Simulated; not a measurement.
Values are calculated unless marked as measured or tabulated.
Nd, 60 electrons, occupied as [Kr] 4d10 4f4 5s2 5p5 6s2 7s1 (not the ground configuration). Code: a radial shooting solver on a logarithmic mesh with Libxc functionals. Model: Dirac Kohn-Sham, Wu-Cohen GGA, spin-unpolarised, spherical densities, finite nucleus; open shells fill j = l - 1/2 first; Fermi nuclear charge, rms radius 4.9123 fm.

Unscreened Slater integrals over Kohn-Sham orbitals (cm^-1). Large and small components are both included. Empty in this configuration: 4f7/2.

F0(7s1/2,7s1/2): 19904
F0(7s1/2,6s1/2): 24525
G0(7s1/2,6s1/2): 1013.9
F0(7s1/2,4f5/2): 26038
G3(7s1/2,4f5/2): 328.72
F0(7s1/2,5p3/2): 25693
G1(7s1/2,5p3/2): 527.83
F0(7s1/2,4f7/2): 26031
G3(7s1/2,4f7/2): 334.27
F0(6s1/2,6s1/2): 52184
F0(6s1/2,4f5/2): 67255
G3(6s1/2,4f5/2): 3227.5
F0(6s1/2,5p3/2): 64187
G1(6s1/2,5p3/2): 5524.2
F0(6s1/2,4f7/2): 67188
G3(6s1/2,4f7/2): 3303.7
F0(4f5/2,4f5/2): 196770
F2(4f5/2,4f5/2): 90222
F4(4f5/2,4f5/2): 55968
F0(4f5/2,5p3/2): 134720
F2(4f5/2,5p3/2): 49626
G2(4f5/2,5p3/2): 29139
G4(4f5/2,5p3/2): 21877
F0(4f5/2,4f7/2): 195540
F2(4f5/2,4f7/2): 89586
F4(4f5/2,4f7/2): 55560
G2(4f5/2,4f7/2): 89446
G4(4f5/2,4f7/2): 55478
G6(4f5/2,4f7/2): 39732
F0(5p3/2,5p3/2): 115000
F2(5p3/2,5p3/2): 62002
F0(5p3/2,4f7/2): 134320
F2(5p3/2,4f7/2): 49842
G2(5p3/2,4f7/2): 29593
G4(5p3/2,4f7/2): 22160
F0(4f7/2,4f7/2): 194330
F2(4f7/2,4f7/2): 88967
F4(4f7/2,4f7/2): 55164
F6(4f7/2,4f7/2): 39503

The run behind this needed 0.17 s of wall time on one thread of Arm Neoverse V2. The host was shared with other jobs.
